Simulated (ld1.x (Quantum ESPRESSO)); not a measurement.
**Cutoff test, thorium, TM**

- Element: thorium (Th)
- Generator: ld1.x (Quantum ESPRESSO) 7.5
- Type: norm-conserving Troullier–Martins (Kleinman–Bylander form)
- Functional: revPBE
- Relativity: scalar-relativistic
- Frozen core: [Xe] 4f14 5d10 6s2
- Valence charge: 10
- Reference configuration: 5f0 6p6 6d2 7s1 7p1
- Partial waves: 7s (bound): rc 3.60 bohr; 6p (bound): rc 2.35 bohr; 6d (bound): rc 2.90 bohr; 5f (bound, empty): rc 1.35 bohr
- Local potential: all-electron potential smoothed inside 2.65 bohr (lloc = -1)
- Core correction: none

Occupied shells without a wave of their own: 7p. They enter only through the test configuration that unscreens the potential.

The pseudo-atom Hamiltonian at the reference potential is diagonalised in spherical Bessel functions j_l(qr) that vanish at 20 bohr, with q² up to the cutoff. All-electron valence levels (Ry): 7s -0.3788, 6p -1.8095, 7p -0.1339, 6d -0.2993, 5f -0.3729.

Question: How do the lowest levels (Ry) of each channel move with the cutoff, and are there ghosts?

Answer:

```json
{"cutoff (Ry)": "8", "s #1": "-3.4023", "s #2": "-0.3785", "s #3": "-0.0309", "p #1": "-1.7733", "p #2": "-0.1299", "p #3": "0.0197", "d #1": "-0.2973", "d #2": "0.0176", "f #1": "0.0660", "Σ f·Δε (mRy)": "224.8"}
{"cutoff (Ry)": "10", "s #1": "-3.5513", "s #2": "-0.3787", "s #3": "-0.0309", "p #1": "-1.7748", "p #2": "-0.1299", "p #3": "0.0197", "d #1": "-0.2990", "d #2": "0.0174", "f #1": "0.0659", "Σ f·Δε (mRy)": "212.1"}
{"cutoff (Ry)": "12", "s #1": "-3.6134", "s #2": "-0.3787", "s #3": "-0.0309", "p #1": "-1.7831", "p #2": "-0.1305", "p #3": "0.0195", "d #1": "-0.2991", "d #2": "0.0174", "f #1": "0.0659", "Σ f·Δε (mRy)": "161.7"}
{"cutoff (Ry)": "15", "s #1": "-3.6365", "s #2": "-0.3788", "s #3": "-0.0309", "p #1": "-1.7990", "p #2": "-0.1320", "p #3": "0.0191", "d #1": "-0.2992", "d #2": "0.0174", "f #1": "0.0658", "Σ f·Δε (mRy)": "64.6"}
{"cutoff (Ry)": "18", "s #1": "-3.6467", "s #2": "-0.3788", "s #3": "-0.0310", "p #1": "-1.8054", "p #2": "-0.1327", "p #3": "0.0189", "d #1": "-0.2993", "d #2": "0.0174", "f #1": "0.0657", "Σ f·Δε (mRy)": "25.4"}
{"cutoff (Ry)": "21", "s #1": "-3.6486", "s #2": "-0.3788", "s #3": "-0.0310", "p #1": "-1.8079", "p #2": "-0.1329", "p #3": "0.0189", "d #1": "-0.2993", "d #2": "0.0174", "f #1": "0.0655", "Σ f·Δε (mRy)": "10.2"}
{"cutoff (Ry)": "30", "s #1": "-3.6497", "s #2": "-0.3788", "s #3": "-0.0310", "p #1": "-1.8086", "p #2": "-0.1330", "p #3": "0.0188", "d #1": "-0.2993", "d #2": "0.0174", "f #1": "0.0647", "Σ f·Δε (mRy)": "5.7"}
{"cutoff (Ry)": "35", "s #1": "-3.6497", "s #2": "-0.3788", "s #3": "-0.0310", "p #1": "-1.8092", "p #2": "-0.1331", "p #3": "0.0188", "d #1": "-0.2993", "d #2": "0.0174", "f #1": "0.0621", "Σ f·Δε (mRy)": "2.1"}
{"cutoff (Ry)": "40", "s #1": "-3.6497", "s #2": "-0.3788", "s #3": "-0.0310", "p #1": "-1.8094", "p #2": "-0.1331", "p #3": "0.0188", "d #1": "-0.2993", "d #2": "0.0174", "f #1": "0.0463", "Σ f·Δε (mRy)": "0.7"}
{"cutoff (Ry)": "45", "s #1": "-3.6497", "s #2": "-0.3788", "s #3": "-0.0310", "p #1": "-1.8095", "p #2": "-0.1331", "p #3": "0.0188", "d #1": "-0.2993", "d #2": "0.0174", "f #1": "-0.0506", "Σ f·Δε (mRy)": "0.2"}
{"cutoff (Ry)": "50", "s #1": "-3.6497", "s #2": "-0.3788", "s #3": "-0.0310", "p #1": "-1.8095", "p #2": "-0.1331", "p #3": "0.0188", "d #1": "-0.2993", "d #2": "0.0174", "f #1": "-0.1223", "Σ f·Δε (mRy)": "0.2"}
{"cutoff (Ry)": "400", "s #1": "-3.6497", "s #2": "-0.3788", "s #3": "-0.0310", "p #1": "-1.8095", "p #2": "-0.1331", "p #3": "0.0188", "d #1": "-0.2993", "d #2": "0.0174", "f #1": "-0.3728", "Σ f·Δε (mRy)": "0.0"}
```

Result: ghost state, extra bound levels that the all-electron valence spectrum of the same l lacks: s at -49.7 eV (a true bound ghost makes a file unfit for plane-wave use); 10 mRy is reached at 25 Ry and 1 mRy at 40 Ry.

The cutoffs count occupied waves only; the empty 5f level needs 90 Ry at the loose tolerance.

The run behind this took 3.3 s on one thread (processor not recorded).
